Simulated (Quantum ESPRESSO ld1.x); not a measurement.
ld1.x (Quantum ESPRESSO 7.5) input

```
 &input
    zed=92.0,
    iswitch=1,
    rel=2,
    dft='RPBE',
    config='[Rn] 5f3 6d1 7s1.75 7p0.25',
    rel_dist='energy',
    verbosity='high',
    lsmall=.true.,
    prefix='ld1',
    max_out_wfc=37,
    file_charge='ld1.rho',
 /
```

Command: `OMP_NUM_THREADS=1 ld1.x < ld1.in > ld1.out`

Output (excerpt):

```
     Program LD1 v.7.5 starts

 classical turning point too close to mesh           7           1           1
 classical turning point too close to mesh           7           1          -2
     --------------------------- All-electron run ----------------------------

     dirac relativistic calculation

     atomic number is 92.00
     dft =RPBE   lsd =0 sic =0 latt =0  beta=0.20 tr2=1.0E-14
     Exchange-correlation= RPBE
                           (   1   4  44   4   0   0   0)
     mesh =2141 r(mesh) =  99.30654 a.u. xmin = -8.00 dx = 0.00800
     1 Ry =  13.60569312 eV, c = 137.03599908

     n l j   nl                  e(Ry)          e(Ha)          e(eV)
     Spin orbit split results
     1 0 0.5 1S 1( 2.00)   -8513.969370756   -4256.984685378-115838.4545171
     2 0 0.5 2S 1( 2.00)   -1589.962188245    -794.981094123 -21632.5376104
     2 1 0.5 2P 1( 2.00)   -1532.586591095    -766.293295548 -20851.9028429
     2 1 1.5 2P 1( 4.00)   -1251.115609353    -625.557804676 -17022.2950422
     3 0 0.5 3S 1( 2.00)    -401.302362675    -200.651181338  -5459.9967961
     3 1 0.5 3P 1( 2.00)    -375.345860714    -187.672930357  -5106.8405959
     3 1 1.5 3P 1( 4.00)    -310.487150014    -155.243575007  -4224.3928817
     4 0 0.5 4S 1( 2.00)    -102.231844004     -51.115922002  -1390.9350969
     4 1 0.5 4P 1( 2.00)     -90.558722244     -45.279361122  -1232.1141845
     4 1 1.5 4P 1( 4.00)     -73.652299745     -36.826149873  -1002.0905881
     3 2 1.5 3D 1( 4.00)    -269.622404664    -134.811202332  -3668.3996969
     3 2 2.5 3D 1( 6.00)    -256.472631725    -128.236315862  -3489.4879217
     5 0 0.5 5S 1( 2.00)     -22.674481481     -11.337240740   -308.5020367
     5 1 0.5 5P 1( 2.00)     -18.156011521      -9.078005761   -247.0251211
     5 1 1.5 5P 1( 4.00)     -14.166519457      -7.083259728   -192.7453163
     4 2 1.5 4D 1( 4.00)     -55.131422269     -27.565711134   -750.1012128
     4 2 2.5 4D 1( 6.00)     -52.024098433     -26.012049216   -707.8239183
     6 0 0.5 6S 1( 2.00)      -3.493751196      -1.746875598    -47.5349066
     5 2 1.5 5D 1( 4.00)      -7.574705631      -3.787352815   -103.0591203
     5 2 2.5 5D 1( 6.00)      -6.983662094      -3.491831047    -95.0175633
     4 3 2.5 4F 1( 6.00)     -27.691808952     -13.845904476   -376.7662546
     4 3 3.5 4F 1( 8.00)     -26.882451090     -13.441225545   -365.7543799
     6 1 0.5 6P 1( 2.00)      -2.195534432      -1.097767216    -29.8717677
     6 1 1.5 6P 1( 4.00)      -1.547700280      -0.773850140    -21.0575351
     5 3 2.5 5F 1( 3.00)      -0.265255525      -0.132627763     -3.6089853
     5 3 3.5 5F 1( 0.00)      -0.204929722      -0.102464861     -2.7882109
     6 2 1.5 6D 1( 1.00)      -0.196516220      -0.098258110     -2.6737394
     6 2 2.5 6D 1( 0.00)      -0.160576579      -0.080288289     -2.1847557
     7 0 0.5 7S 1( 1.75)      -0.313594033      -0.156797017     -4.2666642
     7 1 0.5 7P 1( 0.25)      -0.121814498      -0.060907249     -1.6573707
     7 1 1.5 7P 1( 0.00)      -0.082619809      -0.041309905     -1.1240998
     Averaged results
     1 0     1S 1( 2.00)   -8513.969370756   -4256.984685378-115838.4545171
     2 0     2S 1( 2.00)   -1589.962188245    -794.981094123 -21632.5376104
     2 1     2P 1( 6.00)   -1344.939269933    -672.469634967 -18298.8309758
     3 0     3S 1( 2.00)    -401.302362675    -200.651181338  -5459.9967961
     3 1     3P 1( 6.00)    -332.106720247    -166.053360124  -4518.5421198
     4 0     4S 1( 2.00)    -102.231844004     -51.115922002  -1390.9350969
     4 1     4P 1( 6.00)     -79.287773912     -39.643886956  -1078.7651202
     3 2     3D 1(10.00)    -261.732540901    -130.866270450  -3561.0526318
     5 0     5S 1( 2.00)     -22.674481481     -11.337240740   -308.5020367
     5 1     5P 1( 6.00)     -15.496350145      -7.748175072   -210.8385846
     4 2     4D 1(10.00)     -53.267027967     -26.633513984   -724.7348361
     6 0     6S 1( 2.00)      -3.493751196      -1.746875598    -47.5349066
     5 2     5D 1(10.00)      -7.220079509      -3.610039754    -98.2341861
     4 3     4F 1(14.00)     -27.229318745     -13.614659373   -370.4737548
     6 1     6P 1( 6.00)      -1.763644997      -0.881822499    -23.9956126
     5 3     5F 1( 3.00)      -0.230783638      -0.115391819     -3.1399714
     6 2     6D 1( 1.00)      -0.174952435      -0.087476218     -2.3803491
     7 0     7S 1( 1.75)      -0.313594033      -0.156797017     -4.2666642
     7 1     7P 1( 0.25)      -0.095684705      -0.047842353     -1.3018567

     final scf error:  6.5E-15 reached in  33 iterations

     Etot =  -56167.280590 Ry,  -28083.640295 Ha, -764194.783265 eV

     Ekin =   68939.421537 Ry,   34469.710769 Ha,  937968.613514 eV
     Encl = -145095.952896 Ry,  -72547.976448 Ha,-1974131.008492 eV
     Eh   =   20948.093197 Ry,   10474.046598 Ha,  285013.327548 eV
     Exc  =    -958.842428 Ry,    -479.421214 Ha,  -13045.715834 eV

     normalization and overlap integrals

     s(1S/1S) =  1.000000  <r> =   0.0136  <r2> =    0.0003  r(max) =   0.0081
     LC norm =  0.87229626 + SC norm =  0.12770374 =  1.00000000
     s(2S/2S) =  1.000000  <r> =   0.0565  <r2> =    0.0039  r(max) =   0.0485
     LC norm =  0.96991917 + SC norm =  0.03008083 =  1.00000000
     s(2P/2P) =  1.000000  <r> =   0.0458  <r2> =    0.0027  r(max) =   0.0352
     LC norm =  0.96981836 + SC norm =  0.03018164 =  1.00000000
     s(2P/2P) =  1.000000  <r> =   0.0560  <r2> =    0.0038  r(max) =   0.0437
     LC norm =  0.97449339 + SC norm =  0.02550661 =  1.00000000
     s(3S/3S) =  1.000000  <r> =   0.1471  <r2> =    0.0249  r(max) =   0.1373
     LC norm =  0.98967805 + SC norm =  0.01032195 =  1.00000000
     s(3P/3P) =  1.000000  <r> =   0.1382  <r2> =    0.0224  r(max) =   0.1267
     LC norm =  0.98973281 + SC norm =  0.01026719 =  1.00000000
     s(3P/3P) =  1.000000  <r> =   0.1566  <r2> =    0.0285  r(max) =   0.1440
     LC norm =  0.99110646 + SC norm =  0.00889354 =  1.00000000
     s(4S/4S) =  1.000000  <r> =   0.3199  <r2> =    0.1156  r(max) =   0.3055
     LC norm =  0.99625833 + SC norm =  0.00374167 =  1.00000000
     s(4P/4P) =  1.000000  <r> =   0.3183  <r2> =    0.1155  r(max) =   0.3007
     LC norm =  0.99636288 + SC norm =  0.00363712 =  1.00000000
     s(4P/4P) =  1.000000  <r> =   0.3548  <r2> =    0.1430  r(max) =   0.3363
     LC norm =  0.99689062 + SC norm =  0.00310938 =  1.00000000
     s(3D/3D) =  1.000000  <r> =   0.1351  <r2> =    0.0214  r(max) =   0.1115
     LC norm =  0.99121462 + SC norm =  0.00878538 =  1.00000000
     s(3D/3D) =  1.000000  <r> =   0.1405  <r2> =    0.0230  r(max) =   0.1160
     LC norm =  0.99155818 + SC norm =  0.00844182 =  1.00000000
     s(5S/5S) =  1.000000  <r> =   0.6678  <r2> =    0.4986  r(max) =   0.6327
     LC norm =  0.99880170 + SC norm =  0.00119830 =  1.00000000
     s(5P/5P) =  1.000000  <r> =   0.6952  <r2> =    0.5427  r(max) =   0.6533
     LC norm =  0.99889717 + SC norm =  0.00110283 =  1.00000000
     s(5P/5P) =  1.000000  <r> =   0.7742  <r2> =    0.6727  r(max) =   0.7249
     LC norm =  0.99907752 + SC norm =  0.00092248 =  1.00000000
     s(4D/4D) =  1.000000  <r> =   0.3516  <r2> =    0.1425  r(max) =   0.3231
     LC norm =  0.99710096 + SC norm =  0.00289904 =  1.00000000
     s(4D/4D) =  1.000000  <r> =   0.3626  <r2> =    0.1513  r(max) =   0.3336
     LC norm =  0.99722894 + SC norm =  0.00277106 =  1.00000000
     s(6S/6S) =  1.000000  <r> =   1.4761  <r2> =    2.4340  r(max) =   1.3528
     LC norm =  0.99970981 + SC norm =  0.00029019 =  1.00000000
     s(5D/5D) =  1.000000  <r> =   0.8685  <r2> =    0.8569  r(max) =   0.7852
     LC norm =  0.99926962 + SC norm =  0.00073038 =  1.00000000
     s(5D/5D) =  1.000000  <r> =   0.8967  <r2> =    0.9134  r(max) =   0.8108
     LC norm =  0.99930911 + SC norm =  0.00069089 =  1.00000000
     s(4F/4F) =  1.000000  <r> =   0.3521  <r2> =    0.1453  r(max) =   0.2843
     LC norm =  0.99757152 + SC norm =  0.00242848 =  1.00000000
     s(4F/4F) =  1.000000  <r> =   0.3575  <r2> =    0.1496  r(max) =   0.2889
     LC norm =  0.99762396 + SC norm =  0.00237604 =  1.00000000
     s(6P/6P) =  1.000000  <r> =   1.6535  <r2> =    3.0744  r(max) =   1.4773
     LC norm =  0.99976989 + SC norm =  0.00023011 =  1.00000000
     s(6P/6P) =  1.000000  <r> =   1.8943  <r2> =    4.0445  r(max) =   1.6790
     LC norm =  0.99982432 + SC norm =  0.00017568 =  1.00000000
     s(5F/5F) =  1.000000  <r> =   1.4858  <r2> =    2.8023  r(max) =   1.0557
     LC norm =  0.99970824 + SC norm =  0.00029176 =  1.00000000
     s(5F/5F) =  1.000000  <r> =   1.5439  <r2> =    3.0645  r(max) =   1.0727
     LC norm =  0.99972398 + SC norm =  0.00027602 =  1.00000000
     s(6D/6D) =  1.000000  <r> =   3.1715  <r2> =   12.1092  r(max) =   2.3308
     LC norm =  0.99993669 + SC norm =  0.00006331 =  1.00000000
     s(6D/6D) =  1.000000  <r> =   3.4090  <r2> =   14.0860  r(max) =   2.4650
     LC norm =  0.99994518 + SC norm =  0.00005482 =  1.00000000
     s(7S/7S) =  1.000000  <r> =   4.0876  <r2> =   18.9306  r(max) =   3.5051
     LC norm =  0.99996435 + SC norm =  0.00003565 =  1.00000000
     s(7P/7P) =  1.000000  <r> =   5.5360  <r2> =   35.3660  r(max) =   4.4558
     LC norm =  0.99998194 + SC norm =  0.00001806 =  1.00000000
     s(7P/7P) =  1.000000  <r> =   6.5661  <r2> =   49.6647  r(max) =   5.2290
     LC norm =  0.99998745 + SC norm =  0.00001255 =  1.00000000

     LC charge = 91.25239161 + SC charge =  0.74760839 = 92.00000000

     ------------------------ End of All-electron run ------------------------
```

Run on one thread of a shared host, so times are rough (Intel(R) Xeon(R) Processor @ 2.60GHz): 0.97 s of CPU time, 2 s wall, 33 iterations on 2141 mesh points.
